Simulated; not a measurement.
## A barrier at the coupled-cluster level

Start structure (Si2H8O2, closed shell), relaxed at PBE0-D4/def2-TZVP:

Si1  (-0.568, -1.309, 1.055)
O2  (0.844, -0.553, 0.673)
H3  (-0.222, -2.584, 1.744)
H4  (-1.391, -1.556, -0.147)
O5  (-1.482, -0.329, 1.990)
H6  (1.664, 1.908, -1.009)
Si7  (0.455, 1.470, -1.748)
H8  (1.646, -1.076, 0.690)
H9  (-1.092, 0.020, 2.793)
H10  (0.662, 0.113, -2.311)
H11  (-0.731, 1.481, -0.857)
H12  (0.216, 2.415, -2.873)
(Å)

The step: SiH₄O₂ ([OH][SiH2][OH]) + SiH₄ → Si₂H₆O ([OH][SiH2][SiH3]) + H₂O; bonds formed: Si1–Si7, O2–H6; bonds broken: Si1–O2, H6–Si7. Program: an electronic-structure code. Basis: def2-TZVPP and def2-QZVPP. Cores are frozen in the correlated methods. Extrapolation: Hartree–Fock as exp(−7.88 √X), correlation as X^−2.97. Energies below are by CCSD(T) at an estimated basis limit (MP2 extrapolated from triple and quadruple zeta, plus CCSD(T) − MP2 in triple zeta).

(1) What are the electronic barrier and the energy of the step, from the start structure to the end structure? (To be estimated.)

The T1 diagnostic stays at or below 0.014.

Results:

(1) The calculation gives: Barrier 281.8 kJ/mol; step energy 94.3 kJ/mol (uphill); reverse barrier, their difference, 187.5 kJ/mol. Barrier and step energy count from the start structure, the reverse barrier from the end structure.

The saddle point: One imaginary mode of 1302i cm⁻¹.
```csv
pair,start (Å),saddle (Å),end (Å)
Si1–Si7,4.08,2.66,2.35
O2–H6,3.09,1.22,0.96
Si1–O2,1.65,1.90,3.64
H6–Si7,1.48,1.87,3.24
```

Zero-point energy (harmonic, PBE0-D4): ZPE is 203.3 kJ/mol at the start and 200.8 kJ/mol at the saddle, so the barrier goes from 281.8 to 279.2 kJ/mol.

Labels in which every atom is bracketed show which atoms are joined, not bond orders.

For scale, one of the runs: CCSD(T)/def2-TZVPP, 258 basis functions, launched by `dft run in.yaml --threads 4 --pin off --events-out ev --progress --plain --max-ram 9574MiB`. The run took 2.2 min on 4 CPU threads of an Arm Neoverse V2 (shared host), with 5.7 GiB of host memory at its peak.
